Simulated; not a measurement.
Reaction (substitution at a C–C bond): `C/C(O)=C/Cl` + `O[SiH]1C=N1` → `CO[SiH]1C=N1` + `O/C=C\Cl`

Isolated molecules relaxed with PBE0-D4/def2-TZVP; ΔE leaves out vibrations. CCSD(T)/CBS adds triple-zeta CCSD(T) − MP2 to the extrapolated MP2 energy (def2 sets, frozen cores). Double bonds are as drawn, so ΔE can hold a change between cis and trans. Functionals use def2-TZVPP. Each species was taken in one conformer, which may not be the lowest.

`C/C(O)=C/Cl`:

Z-matrix (Å, degrees):
```
C
C 1 1.484
H 1 1.089 2 111.1
H 1 1.093 2 110.0 3 -120.8
H 1 1.093 2 110.0 3 120.8
O 2 1.346 1 113.1 3 180.0
C 2 1.334 1 123.2 3 -0.0
H 6 0.968 2 108.2 1 180.0
Cl 7 1.729 2 120.7 1 -180.0
H 7 1.078 2 123.8 1 0.0
```

`O[SiH]1C=N1`:

Z-matrix (Å, degrees):
```
Si
C 1 1.763
N 1 1.764 2 43.0
O 1 1.630 2 125.9 3 -100.1
H 1 1.466 2 125.1 3 99.4
H 2 1.093 1 164.3 3 173.8
H 4 0.959 1 118.2 2 17.9
```

`CO[SiH]1C=N1`:

```xyz
10

C     1.251    0.329    1.345
O     0.507    0.632    0.184
Si   -0.450   -0.413   -0.611
C    -1.546    0.109   -1.880
N    -2.181   -0.103   -0.777
H     2.214    0.838    1.284
H     0.719    0.681    2.233
H     1.433   -0.747    1.448
H     0.007   -1.799   -0.400
H    -1.953    0.474   -2.825
```

`O/C=C\Cl`:

Z-matrix (Å, degrees):
```
C
C 1 1.329
O 1 1.339 2 126.4
H 1 1.083 2 120.5 3 180.0
Cl 2 1.727 1 120.6 3 -0.0
H 2 1.078 1 123.5 3 -180.0
H 3 0.968 1 108.3 2 -0.0
```

```json
{"level": "PBE-D4", "ΔE (kJ/mol)": "82.7"}
{"level": "PBE", "ΔE (kJ/mol)": "81.8"}
{"level": "HF/def2-TZVPP", "ΔE (kJ/mol)": "75.4"}
{"level": "SCS-MP2/def2-TZVPP", "ΔE (kJ/mol)": "84.6"}
```

(1) What does CCSD(T)/CBS give? (Best estimate.)

Largest T1 diagnostic among the species: 0.014.

## Answers

(1) The calculation gave: +86.7 kJ/mol. The listed levels differ from it by -4.0, -4.9, -11.3, -2.1 kJ/mol.

In def2-TZVPP, CCSD(T) changes the Hartree–Fock value by +9.3 kJ/mol (the triples alone add +0.9 kJ/mol) and MP2 changes it by +16.2 kJ/mol. From PBE to PBE0 (25 % exact exchange), in def2-TZVPP and without D4, ΔE moves by +3.2 kJ/mol.

CCSD(T)/CBS has its own doubt, a few kJ/mol and more with outer-core shells, so smaller differences from it don't rank the levels.

Wall times of runs on species here (7 to 10 atoms): PBE-D4/def2-TZVPP single point (4 runs), 1.6 to 2.1 s each; PBE0-D4/def2-TZVPP single point (4 runs), 1.9 to 2.6 s each; PBE0-D4/def2-TZVP relaxation (4 runs), 14 to 34 s each; CCSD(T)/def2-TZVPP single point (4 runs), 36 s to 1.9 min each; PBE0-D4/def2-TZVP vibrational analysis (3 runs), 75 to 89 s each. They ran on 2 to 4 threads of Arm Neoverse V1 or Intel Xeon 6975P-C. The hosts were shared, and the program was a development build.
